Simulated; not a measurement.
Values are calculated unless marked as measured or tabulated.
Species: Ts I. Configuration: [Rn] 5f14 6d10 7s2 7p5 (a chosen configuration; the ground configuration is not known).

Level of theory: Dirac Kohn-Sham, LDA (Slater exchange, Perdew-Wang correlation), spin-unpolarised, spherical densities, finite nucleus; open shells fill j = l - 1/2 first; Fermi nuclear charge, rms radius 6.13 fm (estimated from 0.836 A^(1/3) + 0.57 fm) (a radial shooting solver on a logarithmic mesh with Libxc functionals).

Energy parts (eV):
part                       energy
total                 -1455822.22
kinetic                2196154.06
electron-nucleus      -4141060.27
Hartree                 509346.01
exchange-correlation    -20262.02

Orbitals (lengths in bohr, moments of r in powers of bohr):
| orbital | occ. | eigenvalue (eV) | <r^2> | <1/r> |
|---|---|---|---|---|
| 1s1/2 | 2 | -216044.8 | 0.0001199 | 209.3 |
| 2s1/2 | 2 | -44908.34 | 0.001685 | 57.15 |
| 2p1/2 | 2 | -44012.23 | 0.001051 | 58.81 |
| 2p3/2 | 4 | -30002.17 | 0.002198 | 30.31 |
| 3s1/2 | 2 | -12168.14 | 0.01129 | 19.70 |
| 3p1/2 | 2 | -11678.23 | 0.009714 | 19.99 |
| 3p3/2 | 4 | -8264.090 | 0.01570 | 12.43 |
| 3d3/2 | 4 | -7443.878 | 0.01142 | 12.33 |
| 3d5/2 | 6 | -6896.251 | 0.01291 | 11.32 |
| 4s1/2 | 2 | -3562.281 | 0.05075 | 8.306 |
| 4p1/2 | 2 | -3310.507 | 0.04868 | 8.304 |
| 4p3/2 | 4 | -2322.901 | 0.07244 | 5.741 |
| 4d3/2 | 4 | -1919.889 | 0.06815 | 5.577 |
| 4d5/2 | 6 | -1768.940 | 0.07471 | 5.215 |
| 4f5/2 | 6 | -1241.667 | 0.06292 | 5.010 |
| 4f7/2 | 8 | -1196.591 | 0.06576 | 4.876 |
| 5s1/2 | 2 | -974.0311 | 0.1929 | 3.847 |
| 5p1/2 | 2 | -856.7790 | 0.1975 | 3.769 |
| 5p3/2 | 4 | -563.3814 | 0.2889 | 2.775 |
| 5d3/2 | 4 | -389.8285 | 0.3191 | 2.579 |
| 5d5/2 | 6 | -349.8058 | 0.3496 | 2.428 |
| 5f5/2 | 6 | -141.9313 | 0.4439 | 2.093 |
| 5f7/2 | 8 | -132.7664 | 0.4649 | 2.037 |
| 6s1/2 | 2 | -202.7881 | 0.7572 | 1.751 |
| 6p1/2 | 2 | -157.2217 | 0.8390 | 1.651 |
| 6p3/2 | 4 | -88.5791 | 1.305 | 1.231 |
| 6d3/2 | 4 | -33.7145 | 1.945 | 0.9998 |
| 6d5/2 | 6 | -27.4361 | 2.222 | 0.9296 |
| 7s1/2 | 2 | -23.7030 | 4.004 | 0.6961 |
| 7p1/2 | 2 | -12.3671 | 5.574 | 0.5878 |
| 7p3/2 | 3 | -4.7686 | 11.56 | 0.3974 |

The highest occupied level is 7p3/2 at -4.769 eV. The electron density at the nucleus is 5.524e+07 e/bohr^3. Summed over all electrons, <r^2> = 97.42 bohr^2, which gives a Langevin (diamagnetic) susceptibility term of -77.2 x 10^-6 cm^3/mol. The density falls to 0.001 e/bohr^3 at r = 4.88 bohr.

Run on one thread of a shared host, so times are rough (Arm Neoverse N1): 0.29 s of CPU time, 0.3 s wall, 14 iterations on 2440 mesh points.
